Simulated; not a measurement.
Consider the formal hydrolysis of a C–Ga bond: `[CH3][GaH][C](=N)F` + H₂O → `N=C(O)F` + `[CH3][GaH2]`.

Isolated molecules relaxed with PBE0-D4/def2-TZVP; ΔE leaves out vibrations. CBS: MP2 limit from def2 TZ/QZ plus the TZ coupled-cluster correction, frozen cores. This one scheme is used for every species. Functionals use def2-TZVPP. For Ga outer-core shells are correlated without core-valence functions, which leaves a few kJ/mol of doubt a bond. Scalar relativity is left out up to krypton. Each species was taken in one conformer, which may not be the lowest.

CCSD(T)/CBS gives +27.2 kJ/mol.

Problem. Another level gave -8.4 kJ/mol. Which?
A. PBE0/def2-TZVPP
B. LDA (SPW92)/def2-TZVPP
C. CCSD(T)/def2-TZVPP
D. CAM-B3LYP-D4/def2-TZVPP

Solution. B. LDA (SPW92) -8.4, CAM-B3LYP-D4 6.8, PBE0 2.1, CCSD(T)/def2-TZVPP 20.1 kJ/mol.

Largest T1 diagnostic among the species: 0.014.

From BLYP to BHLYP (50 % exact exchange), in def2-TZVPP and without D4, ΔE moves by −13.2 kJ/mol. In def2-TZVPP, CCSD(T) changes the Hartree–Fock value by +29.2 kJ/mol (the triples alone add +3.2 kJ/mol) and MP2 changes it by +31.5 kJ/mol.

CCSD(T)/CBS has its own doubt, a few kJ/mol and more with outer-core shells, so smaller differences from it don't rank the levels.

Wall times of runs on species here (3 to 10 atoms): PBE0-D4/def2-TZVPP single point (4 runs), 0.2 to 4.6 s each on 2 threads; PBE0-D4/def2-TZVP vibrational analysis (4 runs), 0.8 to 59 s each on 2 threads, plus one NVIDIA H100 GPU for one of the runs. They ran on AMD EPYC 7R13 or Arm Neoverse V2 (where recorded). Some hosts and some GPUs were shared, and the program was a development build.
